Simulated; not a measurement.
C12H28Al2Cl2⁺, that is (iPr2Al-mu-Cl)2 with one electron fewer. Total charge 1; doublet. Geometry r2SCAN-D4/def2-SVP; atoms count from 1.

Cartesian coordinates in Å:
```
Al -0.0057 -1.3345 0.6067
C -0.4102 -1.4930 2.5763
C 0.8326 -1.9827 3.3020
C -1.6502 -2.3439 2.7854
C 0.2323 -3.0622 -0.3929
C -1.1495 -3.5850 -0.7671
C 1.1750 -2.8901 -1.5763
Cl 1.6680 0.1896 0.2956
Al 0.1354 1.6994 -0.6590
C 0.5816 1.9905 -2.5636
C 0.8231 0.7026 -3.3469
C 1.7586 2.9678 -2.6292
C -0.2496 3.1395 0.6444
C -1.3388 4.0423 0.0608
C -0.5818 2.6167 2.0404
Cl -1.5110 0.0340 -0.4344
H -0.6141 -0.4269 2.8072
H 1.0975 -3.0181 3.0267
H 1.7121 -1.3401 3.1364
H 0.6443 -1.9905 4.3934
H -1.9357 -2.3266 3.8554
H -2.5259 -1.9832 2.2210
H -1.4756 -3.4023 2.5284
H 0.6917 -3.7024 0.3869
H -1.8286 -3.6862 0.0950
H -1.6414 -2.9533 -1.5247
H -1.0528 -4.5959 -1.2080
H 1.3172 -3.8702 -2.0714
H 2.1732 -2.5284 -1.2864
H 0.7650 -2.2088 -2.3395
H -0.3325 2.4922 -2.9465
H -0.0445 0.0237 -3.3217
H 1.0199 0.9347 -4.4099
H 1.7050 0.1546 -2.9743
H 1.5616 3.9142 -2.0985
H 1.9781 3.2325 -3.6802
H 2.6845 2.5309 -2.2161
H 0.7111 3.6960 0.6760
H -1.5153 4.9093 0.7242
H -2.3058 3.5182 -0.0345
H -1.0729 4.4496 -0.9288
H -1.5138 2.0258 2.0463
H 0.2273 1.9995 2.4639
H -0.7392 3.4608 2.7371
```

Single mean-field runs in def2-TZVP are fitted with def2-universal-jkfit.

(1) Estimate the Mulliken populations of the heavy atoms from the PBE0/def2-TZVP orbitals of the program.

(2) Where does the spin sit?

(3) And the Mayer bond orders between heavy atoms (over 0.3)?

## Answers

(1) 
| atom | charge (e) | spin (α − β) |
| --- | --- | --- |
| Al1 | 0.36 | 0.08 |
| C2 | -0.05 | 0.27 |
| C3 | -0.40 | 0.00 |
| C4 | -0.42 | 0.00 |
| C5 | -0.08 | 0.24 |
| C6 | -0.40 | 0.01 |
| C7 | -0.39 | 0.01 |
| Cl8 | -0.17 | 0.01 |
| Al9 | 0.43 | 0.02 |
| C10 | -0.13 | 0.06 |
| C11 | -0.42 | 0.00 |
| C12 | -0.40 | 0.00 |
| C13 | -0.13 | 0.07 |
| C14 | -0.40 | 0.00 |
| C15 | -0.42 | 0.00 |
| Cl16 | -0.17 | 0.01 |
Mulliken values depend strongly on the basis.

(2) Summed by element: Al 0.09, C 0.67, Cl 0.02, H 0.22, of 1 unpaired in all. Largest on single atoms: C2 0.27, C5 0.24, Al1 0.08.

(3) Al1–C2 0.81 (2.02 Å); Al1–C5 0.85 (2.01 Å); Al1–Cl8 0.70 (2.28 Å); Al1–Cl16 0.71 (2.29 Å); C2–C3 1.00 (1.52 Å); C2–C4 1.00 (1.52 Å); C5–C6 0.99 (1.52 Å); C5–C7 1.00 (1.52 Å); Cl8–Al9 0.55 (2.35 Å); Al9–C10 0.97 (1.98 Å); Al9–C13 0.97 (1.98 Å); Al9–Cl16 0.54 (2.35 Å); C10–C11 0.99 (1.53 Å); C10–C12 0.98 (1.53 Å); C13–C14 0.98 (1.53 Å); C13–C15 0.98 (1.53 Å).
